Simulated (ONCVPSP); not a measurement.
**Varying the ONCV potential for Pa (Z = 91)**

Base potential:

```
Element                 : Pa
Generator               : ONCVPSP 4.0.1
Type                    : optimised norm-conserving Vanderbilt (ONCV)
Functional              : PBE
Relativity              : scalar-relativistic
Frozen core             : [Xe] 4f14
Valence charge          : 23
Reference configuration : 5d10 5f2 6s2 6p6 6d1 7s1.75 7p0.25
Partial waves           : 6s+7s: rc 2.20 bohr, ncon 4, nbas 7, qcut 4.8 1/bohr, 2 projectors; 6p+7p: rc 3.10 bohr, ncon 4, nbas 7, qcut 5.7 1/bohr, 2 projectors; 5d+6d: rc 1.40 bohr, ncon 5, nbas 10, qcut 10.2 1/bohr, 2 projectors; 5f: rc 1.20 bohr, ncon 4, nbas 8, qcut 9.4 1/bohr, 1 projector
Local potential         : polynomial inside 0.90 bohr (lpopt 5, dvloc0 1 Ha)
Core correction         : Teter function fitted to the true core (icmod 2), fcfact 0.6
```

All-electron outer shells of the reference configuration (PBE, scalar-relativistic, ld1.x):

| shell | level (eV) | outermost node (bohr) | outermost maximum (bohr) |
| --- | --- | --- | --- |
| 5s | -295.00 | 0.38 | 0.65 |
| 5p | -197.26 | 0.41 | 0.71 |
| 5d | -93.45 | 0.43 | 0.82 |
| 6s | -46.03 | 0.80 | 1.39 |
| 6p | -22.75 | 0.91 | 1.65 |
| 7s | -4.38 | 1.79 | 3.54 |
| 5f | -2.69 | 0.45 | 1.11 |
| 6d | -2.64 | 1.10 | 2.46 |
| 7p | -1.34 | 2.27 | 5.02 |

Cutoffs, loose and tight: the cutoffs (Ha) at which the residual kinetic energy of the hardest occupied pseudo-wave falls to 1 and 0.1 mHa per electron. They do not see the model core or the augmentation charge, which bear on the density cutoff. Test errors are all-electron minus pseudo excitation energies from the reference, over the configurations 5d10 5f2 6s2 6p6 6d1 7s2 7p0; 5d10 5f2 6s2 6p6 6d1 7s1 7p0; 5d10 5f2 6s2 6p6 6d1 7s0 7p0; 5d10 5f2 6s2 6p6 6d1 7s0 7p1. A dash means not determined; rows that change the core or the reference have their own tests.

A true bound ghost makes a file unfit for plane-wave use even where its test errors are small: the radial tests pick states by their node count and pass the ghost by.

| change | outcome | cutoff, loose | cutoff, tight | bound ghosts | GHOST(+) flags above zero | largest test error (meV) |
| --- | --- | --- | --- | --- | --- | --- |
| base | generated | 68 Ha | 174 Ha | s, p | s | -8.4 |
| d: nbas 9 | generated | 68 Ha | 174 Ha | s, p | s | -8.4 |
| core correction Teter function fitted to the true core (icmod 2), fcfact 0.4 | generated | 68 Ha | 174 Ha | s, p | s | -8.4 |
| s: qcut 4.1 | generated | 68 Ha | 174 Ha | s, p | s | -8.8 |
| p: rc 2.52 | generated | 68 Ha | 174 Ha | s, p | s | -9.1 |
| core correction Teter function, fcfact 2.25, rcfact 1.65 | generated | 68 Ha | 174 Ha | s, p | s | -8.5 |
| local potential polynomial inside 0.90 bohr (lpopt 5, dvloc0 4.5 Ha) | generated | 68 Ha | 174 Ha | s, p | none | -8.4 |

Task: What comes out with this change to the base: core [Xe] 4f14 5d10, valence charge 13; reference 5f2 6s2 6p6 6d1 7s2; waves now 6s+7s: rc 2.50 bohr, ncon 4, nbas 8, qcut 6.2 1/bohr, 3 projectors, debl 3 Ha; 6p: rc 2.70 bohr, ncon 4, nbas 8, qcut 5.4 1/bohr, 1 projector; 6d: rc 4.00 bohr, ncon 4, nbas 9, qcut 3.1 1/bohr, 2 projectors, debl 1.8 Ha; 5f: rc 2.10 bohr, ncon 4, nbas 9, qcut 6.7 1/bohr, 2 projectors, debl 3.6 Ha; local potential polynomial inside 1.70 bohr (lpopt 3, dvloc0 0 Ha)?

Result: outcome: generated; cutoff, loose: 22 Ha; cutoff, tight: 58 Ha; bound ghosts: none; GHOST(+) flags above zero: s, d; largest test error (meV): +195 over the solved tests; 1 of 4 tests not solved or not reliable.

Task: What comes out with this change to the base: all radii but the core radius scaled by about 1.28 (s 2.82, p 3.98, d 1.80, f 1.54 bohr); local potential polynomial inside 1.16 bohr (lpopt 5, dvloc0 1 Ha)?

Result: outcome: generated; cutoff, loose: 38 Ha; cutoff, tight: 44 Ha; bound ghosts: s, p; GHOST(+) flags above zero: none; largest test error (meV): -7.8.

Timing: 9 timed runs behind this needed 9.2 to 14 s of wall time each (median 10 s), on one thread (processor not recorded).
